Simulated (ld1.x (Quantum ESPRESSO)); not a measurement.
Varying the PAW potential for francium

Base potential:

ld1.x (Quantum ESPRESSO) 7.5 input, shortened:

```
&input
   title='Fr', zed=87., rel=1, dft='BLYP', iswitch=3,
   config='[Rn] 6d-2 7s1 7p0'
 /
 &inputp
   pseudotype=3, lpaw=.true., tm=.true., lloc=-2, rcloc=2.45,
   nlcc=.true., new_core_ps=.true.,
   which_augfun='GAUSS', rmatch_augfun=1.95
 /
5
6S  1  0   2.00   0.00  2.25  3.00  0.0
7S  2  0   1.00   0.00  2.25  3.00  0.0
6P  2  1   6.00   0.00  3.00  3.75  0.0
7P  3  1   0.00   0.00  3.00  3.75  0.0
6D  3  2  -2.00   0.25  2.35  3.20  0.0
 &test
   configts(1)='6s2 6p6 7s1 7p0'
 /
```

Cutoffs, loose and tight: the cutoffs (Ry, on a coarse ladder) from which the occupation-weighted sum of valence levels, in a spherical-Bessel basis at the reference potential, stays within 10 and 1 mRy of its value at 400 Ry. They do not see the model core or the augmentation charge, which bear on the density cutoff. Test errors are all-electron minus pseudo excitation energies from the reference, over the configurations 6s2 6p6 7s0 7p0; 6s2 6p6 7s0.5 7p0; 6s2 6p6 7s0 7p1; 6s2 6p5 7s1 7p0; 6s1 6p6 7s1 7p0. A dash means not determined; rows that change the core or the reference have their own tests. The largest error is taken over the tests solved by every variant that gives reliable tests at all: 6s2 6p6 7s0 7p0; 6s2 6p6 7s0 7p1; 6s2 6p6 7s0.5 7p0.

Cutoffs are not given where the Bessel-basis levels miss the radial ones by over 6 mRy, ghosts where they miss by over 20 mRy; a channel whose overlap is not positive is not tested.

The default core radius of the base comes out at 1.40 bohr.

A file whose overlap is not positive is unfit for use, and its test errors describe a broken file.

```csv
change,outcome,bound ghosts,largest test error (meV)
base,"generated, overlap not positive",not determined (overlap not positive),+9.8
core correction Bessel-smoothed model core inside 1.60 bohr,"generated, overlap not positive",not determined (overlap not positive),+9.0
"augmentation BESSEL, radius 1.90 bohr","generated, overlap not positive",not determined (overlap not positive),+8.4
"waves 6p (bound): rcut 2.66, rcutus 2.82 bohr; 7p (bound): rcut 2.66, rcutus 2.82 bohr",failed: new_paw_hamiltonian: negative rho,–,–
"waves 6s (bound): rcut 2.25, rcutus 3.12 bohr; 7s (bound): rcut 2.25, rcutus 3.12 bohr","generated, overlap not positive",not determined (overlap not positive),+8.1
"wave 6d channel at 0.25 Ry: rcut 2.35, rcutus 3.20 bohr becomes 6d channel at 0.83 Ry: rcut 2.35, rcutus 3.20 bohr","generated, overlap not positive",not determined (overlap not positive),+9.7
"all radii but the core radius scaled by about 0.74 (s 2.22, p 2.78, d 2.38 bohr, rcut 1.66/2.22/1.74); local potential all-electron potential smoothed inside 1.82 bohr (lloc = -2); augmentation GAUSS, radius 1.44 bohr",failed: new_paw_hamiltonian: negative rho,–,–
```

(1) What comes out with this change to the base: type RRKJ; waves now 6p (bound): rc 3.75 bohr; 6d channel at 0.25 Ry: rc 3.20 bohr; 6s (bound): rc 3.00 bohr; local potential the s channel; rho0 0.001?

Results:

(1) outcome: failed: run_pseudo: Errors in PS-KS equation. Cause: the pseudo-atom solver did not find the valence states with the expected number of nodes, which is the usual sign of a ghost state.

Timing: 8 timed runs behind this (3 unconverged or failed) lasted 0.84 to 5.7 s of wall time each (median 3.8 s), on one thread (processor not recorded).
